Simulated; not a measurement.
Program: an electronic-structure code.

The input (input.yaml):

```yaml
crystal:
  periodic: [false, false, false]
  atoms:
    - { symbol: Ta, position_ang: [-0.023186, -0.151167, 0.064459] }
    - { symbol: Cl, position_ang: [1.975903, -1.31173, 0.292649] }
    - { symbol: "N", position_ang: [0.348089, 0.745979, 1.766672] }
    - { symbol: H, position_ang: [1.22125, 0.733065, 2.350296] }
    - { symbol: H, position_ang: [-0.404437, 0.880939, 2.42041] }
    - { symbol: F, position_ang: [0.614564, 0.93052, -1.340908] }
    - { symbol: F, position_ang: [-1.835901, 0.70876, 0.357289] }
    - { symbol: "N", position_ang: [-0.978545, -1.883362, -0.149365] }
    - { symbol: H, position_ang: [-1.963119, -1.769587, 0.073856] }
    - { symbol: H, position_ang: [-0.591614, -2.832978, -0.154227] }
basis:
  gaussian: { orbitals: def2-SVP }
hamiltonian:
  xc: pbe
  dispersion: d4
md:
  timestep: 0.5
  n_steps: 25
  ensemble: nve
  temperature: 400.0
  initial_velocities: maxwell_boltzmann
  seed: 647360
  masses: [{ species: H, mass: 3.016 }]
  friction: 0.01
```

Run as:

```bash
$ dft run input.yaml --threads 2 --pin off --max-ram 3072MiB --backend cpu --events-out ev --progress --plain --runs-dir out
```

**Question.** What does the program answer?

**Answer.** The program refused the input.

```
Error: invalid value for `md.friction`: only applies to ensemble: nvt_langevin or npt_langevin — drop it or switch ensemble
```

The PBE-D4/def2-SVP dynamics run behind this (10 atoms in its input) lasted 0.05 s of wall time on 2 threads of Intel Xeon at 2.5 GHz (Skylake/Cascade Lake). The host was shared with other jobs. The program was a development build.
